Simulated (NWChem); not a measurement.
```csv
,SMILES,formula,geometry optimised at
A,[Be]([F])[OH],BeHOF,PBE-D3(BJ)/def2-SVP
B,O[SeH],H2SeO,PBE0/def2-SVP
C,[F][AlH][SeH],AlH2SeF,PBE0/def2-SVP
D,[AsH3],AsH3,PBE0-D3(BJ)/def2-TZVP
```

Rank by lowest singlet excitation energy, lowest first, as NWChem gives it at Hartree-Fock/def2-SVPD, CIS. Flexible species stand in one conformer each, which need not be the lowest.

B (4.28 eV), C (6.17 eV), D (7.49 eV), A (9.17 eV)
